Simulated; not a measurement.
Hf+, configuration [Xe] 4f14 5d1 6s1.75 6p0.25 (fractional occupations, a model configuration). All-electron calculation, Dirac Kohn-Sham, revPBE, spin-unpolarised, spherical densities, finite nucleus; open shells fill j = l - 1/2 first; Fermi nuclear charge, rms radius 5.347 fm. Program: a radial shooting solver on a logarithmic mesh with Libxc functionals.

Unscreened Slater integrals over Kohn-Sham orbitals (eV). Large and small components are both included. Empty in this configuration: 5d5/2.

integral           value
F0(6p1/2,6p1/2)   6.3683
F0(6p1/2,5d3/2)   7.6298
G1(6p1/2,5d3/2)   1.9621
F0(6p1/2,6s1/2)   6.9714
G1(6p1/2,6s1/2)   4.4967
F0(6p1/2,4f7/2)   8.4069
G4(6p1/2,4f7/2)  0.20796
F0(6p1/2,5d5/2)   7.5835
G3(6p1/2,5d5/2)   1.5105
F0(5d3/2,5d3/2)   11.656
F2(5d3/2,5d3/2)   5.8746
F0(5d3/2,6s1/2)   8.9878
G2(5d3/2,6s1/2)   2.7653
F0(5d3/2,4f7/2)   15.306
F2(5d3/2,4f7/2)   3.4280
G3(5d3/2,4f7/2)   1.2383
G5(5d3/2,4f7/2)  0.93876
F0(5d3/2,5d5/2)   11.457
F2(5d3/2,5d5/2)   5.7660
G2(5d3/2,5d5/2)   5.7614
G4(5d3/2,5d5/2)   3.7339
F0(6s1/2,6s1/2)   7.8593
F0(6s1/2,4f7/2)   10.269
G3(6s1/2,4f7/2)  0.33599
F0(6s1/2,5d5/2)   8.9094
G2(6s1/2,5d5/2)   2.9055
F0(4f7/2,4f7/2)   37.207
F2(4f7/2,4f7/2)   17.608
F4(4f7/2,4f7/2)   11.033
F6(4f7/2,4f7/2)   7.9335
F0(4f7/2,5d5/2)   14.846
F2(4f7/2,5d5/2)   3.2101
F4(4f7/2,5d5/2)   1.4950
G1(4f7/2,5d5/2)   1.4000
G3(4f7/2,5d5/2)   1.1316
G5(4f7/2,5d5/2)  0.86009
F0(5d5/2,5d5/2)   11.268
F2(5d5/2,5d5/2)   5.6709
F4(5d5/2,5d5/2)   3.6730

Cost: the calculation behind this took 0.18 s (wall time) on one thread (processor not recorded).
